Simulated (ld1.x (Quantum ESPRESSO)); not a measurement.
## Building the TM potential for Gd (PBE, scalar-relativistic).

Input for ld1.x (Quantum ESPRESSO) 7.5:

```
&input
   title='Gd', zed=64., rel=1, dft='PBE', iswitch=3,
   config='[Xe] 4f7 5d1 6s2 6p0',
   nld=4, rlderiv=2.55, eminld=-6.0, emaxld=5.0, deld=0.02
 /
 &inputp
   pseudotype=2, tm=.true., lloc=1,
   nlcc=.true., new_core_ps=.true., rcore=0.80,
   file_pseudopw='Gd.UPF', file_wfcaegen='ae.wfc', file_wfcncgen='nc.wfc', file_beta='beta', file_chi='chi'
 /
4
5S  1  0   2.00   0.00  2.35  2.35  0.0
5D  3  2   1.00   0.00  2.35  2.35  0.0
4F  4  3   7.00   0.00  0.90  0.90  0.0
5P  2  1   6.00   0.00  2.15  2.15  0.0
 &test
   configts(1)='4f7 5s2 5p6 5d1 6s2 6p0'
 /
```

Command:

```bash
ld1.x < Gd.in > Gd.out
```

The program printed (shortened: banner, matrices, multipoles, cross overlaps and the repeated all-electron block are left out):

```
[... start of the log left out ...]

      Wfc   5S  rcut= 2.378  Using Troullier-Martins method

      Wfc   5D  rcut= 2.378  Using Troullier-Martins method

      Wfc   4F  rcut= 0.897  Using Troullier-Martins method

     ------------------- End of pseudopotential generation -------------------

     Computing logarithmic derivative in   2.54692

       Warning: n=4, l=3 expected 0 nodes, found 1
       Setting wfc to zero for this iteration
       (This warning will only be printed once per wavefunction)

       Warning: n=1, l=0 expected 0 nodes, found 1
       Setting wfc to zero for this iteration
       (This warning will only be printed once per wavefunction)

       Warning: n=2, l=1 expected 0 nodes, found 1
       Setting wfc to zero for this iteration
       (This warning will only be printed once per wavefunction)

       Warning: n=3, l=2 expected 0 nodes, found 1
       Setting wfc to zero for this iteration
       (This warning will only be printed once per wavefunction)

     [... 2 repeated lines left out ...]
       (This warning will only be printed once per wavefunction)

 %%%%%%%%%%%%%%%%%%%%%%%%%%%%%%%%%%%%%%%%%%%%%%%%%%%%%%%%%%%%%%%%%%%%%%%%%%%%%%
     Error in routine run_pseudo (1):
     Errors in PS-KS equation
 %%%%%%%%%%%%%%%%%%%%%%%%%%%%%%%%%%%%%%%%%%%%%%%%%%%%%%%%%%%%%%%%%%%%%%%%%%%%%%

     stopping ...
```

The run stopped because the pseudo-atom solver did not find the valence states with the expected number of nodes, which is the usual sign of a ghost state.

The run took about 0.96 s on one core of a shared server CPU.
